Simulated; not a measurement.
All-electron atom: Hs17+ in [Rn] 5f5 (the NIST ground configuration).

Method: scalar-relativistic Kohn-Sham, exchange-only LDA, spin-polarised, spherical densities, point nucleus; open shells are filled with parallel spins first (spin-orbit coupling, left out, can overturn this in heavy ions); computed with a radial shooting solver on a logarithmic mesh with Libxc functionals.

Energy parts (eV):
| part | energy |
|---|---|
| total | -1156266.87 |
| kinetic | 1505388.05 |
| electron-nucleus | -3026122.03 |
| Hartree | 380518.52 |
| exchange | -16051.41 |

Orbitals (lengths in bohr, moments of r in powers of bohr; <r^-3> diverges for s and p1/2; r(max) is where P^2 peaks; r(90%) holds 90 % of the orbital's charge):
orbital  occ.  eigenvalue (eV)       <r^4>    r(max)  r(90%)  <r^-3>
1s down     1        -175416.4   7.711e-08  0.005750  0.0198       -
1s up       1        -175416.4   7.711e-08  0.005750  0.0198       -
2s up       1        -35394.17   9.644e-06   0.03665  0.0693       -
2s down     1        -35394.06   9.644e-06   0.03665  0.0693       -
2p up       3        -27207.14  0.00001109   0.03349  0.0717   97590
2p down     3        -27207.02  0.00001109   0.03348  0.0717   97590
3s up       1        -9670.074   0.0003424    0.1056   0.169       -
3s down     1        -9668.569   0.0003424    0.1056   0.169       -
3p up       3        -7477.626   0.0004876    0.1134   0.185   25290
3p down     3        -7475.988   0.0004875    0.1134   0.185   25290
3d up       5        -6073.041   0.0003890   0.09362   0.175    2335
3d down     5        -6071.674   0.0003889   0.09361   0.175    2336
4s up       1        -2976.285    0.006437    0.2340   0.349       -
4s down     1        -2975.160    0.006435    0.2340   0.349       -
4p up       3        -2265.892     0.01015    0.2597   0.391    7244
4p down     3        -2264.829     0.01014    0.2597   0.391    7244
4d up       5        -1730.858     0.01230    0.2621   0.412   628.4
4d down     5        -1729.669     0.01227    0.2621   0.412   628.6
4f up       7        -1220.352     0.01137    0.2211   0.406   147.6
4f down     7        -1218.746     0.01133    0.2212   0.406   147.6
5s up       1        -1019.462     0.09197    0.4670   0.675       -
5s down     1        -1015.040     0.09151    0.4665   0.674       -
5p up       3        -780.2340      0.1579    0.5299   0.773    2106
5p down     3        -775.0059      0.1575    0.5292   0.773    2115
5d up       5        -582.1225      0.2501    0.5793   0.871   166.4
5d down     5        -576.6609      0.2508    0.5785   0.872   166.8
6s up       1        -428.7098       1.118    0.8889    1.26       -
6s down     1        -424.9515       1.137    0.8911    1.26       -
5f up       5        -394.1422      0.4447    0.6304    1.01   31.53
5f down     0        -388.8433      0.4525    0.6299    1.02   31.44
6p up       3        -346.9870       1.972     1.026    1.45   635.3
6p down     3        -344.3178       2.013     1.029    1.46   623.6

The highest occupied level is 6p down at -344.32 eV. The configuration is held as typed, so some empty levels lie below it. Spin moment in Bohr magnetons: 5. Summed over all electrons, <r^2> = 21.57 bohr^2, which gives a Langevin (diamagnetic) susceptibility term of -17.1 x 10^-6 cm^3/mol. For comparison, the ionisation energy in NIST's Atomic Spectra Database is 409 eV (theoretical). In exact Kohn-Sham theory the highest level is minus the ionisation energy, but local and semilocal functionals leave it too shallow, through self-interaction and a potential that decays too fast; potentials with the right tail come closer. The density falls to 0.001 e/bohr^3 at r = 2.16 bohr.

The calculation behind this took 0.39 s (wall time) on one thread (processor not recorded).
